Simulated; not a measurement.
Reactions of C3H5F2In, SMILES `C=C[CH2][In]([F])[F]`.

Isolated molecules relaxed with PBE0-D4/def2-TZVP; ΔE leaves out vibrations. CBS: MP2 limit from def2 TZ/QZ plus the TZ coupled-cluster correction, frozen cores. This one scheme is used for every species. DFT in def2-TZVPP. Elements past krypton have def2 core potentials. For Ga, In outer-core shells are correlated without core-valence functions, which leaves a few kJ/mol of doubt a bond. Scalar relativity is left out up to krypton. One conformer a species, not always the lowest.

```tsv
reaction	HF/CBS(def2) (eV)	CCSD/CBS(def2) (eV)	ωB97M-V (eV)	RPA@PBE/def2-TZVPP (eV)	CCSD(T)/CBS(def2) (eV)
`C=C[CH2][In]([F])[F]` + `BN[SiH3]` → `BN([SiH3])CC=C` + `[F][InH][F]`	0.50	0.61	0.51	0.51	0.60
`C=C[CH2][In]([F])[F]` + HCl → `C=C[CH2][In]([F])[Cl]` + H–F	-0.65	-0.65	-0.61	-0.57	-0.64
`C=C[CH2][In]([F])[F]` + `[F][Al]([F])[O][SiH3]` → `[F][In]([F])[O][SiH3]` + `C=C[CH2][Al]([F])[F]`	1.36	1.34	1.23	1.27	1.30
`C=C[CH2][In]([F])[F]` + CH₃OH → `C[O][In]([F])[F]` + propene	-0.30	-0.10	-0.10	-0.13	-0.10
`C=C[CH2][In]([F])[F]` + NH₃ → `[NH2][In]([F])[F]` + propene	-0.30	-0.12	-0.12	-0.12	-0.10
`C=C[CH2][In]([F])[F]` + tert-butylamine → `CC(C)(C)[NH][In]([F])[F]` + propene	-0.19	-0.20	-0.17	-0.22	-0.22
`C=C[CH2][In]([F])[F]` + `C[CH2][GaH][Cl]` → `C[CH2][In]([F])[F]` + `C=C[CH2][GaH][Cl]`	-0.06	-0.05	-0.07	-0.08	-0.06
`C=C[CH2][In]([F])[F]` + ethanol → `CC[O][In]([F])[F]` + propene	-0.30	-0.18	-0.17	-0.20	-0.20
`C=C[CH2][In]([F])[F]` + H₂S → `[F][In]([F])[SH]` + propene	-1.18	-0.93	-0.95	-0.86	-0.90
```

Largest T1 diagnostic: 0.017, for `C[O][In]([F])[F]`.

Wall times of runs on species here (2 to 18 atoms): PBE0-D4/def2-TZVPP single point (24 runs), 0.15 to 6.5 s each on 2 to 4 threads, plus one NVIDIA H100 GPU for 2 of the runs; PBE0-D4/def2-TZVP vibrational analysis (23 runs), 1.2 s to 5.1 min each on 2 to 4 threads, plus one NVIDIA H100 GPU for one of the runs. They ran on various AMD EPYC, Arm Neoverse and Intel Xeon processors (where recorded). Some hosts and some GPUs were shared, and the program was a development build.
